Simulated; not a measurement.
Harmonic frequencies (cm⁻¹) at PBE0-D4/def2-TZVP from the program: 70, 138, 160, 240, 326, 418, 459, 531, 603, 753, 826, 869, 925, 944, 951, 954, 1024, 1099, 1161, 1218, 1234, 1367, 1381, 1405, 1437, 1475, 1487, 2217, 2219, 2245, 3039, 3050, 3056, 3101, 3136, 3141.

Each molecule was computed in one conformer, which needn't be the lowest.

(1) Which molecule is it?
A. `CC[SiH](C)F`
B. `CC([SiH3])CF`
C. `CC(F)C[SiH3]`
D. `C[SiH2]CCF`

Results:

(1) C.

Wall times of runs on species here: PBE0-D4/def2-TZVP vibrational analysis (4 runs), 81 s to 3.9 min each. They ran on 4 threads of various AMD EPYC, Arm Neoverse and Intel Xeon processors. Shared hosts; development build.
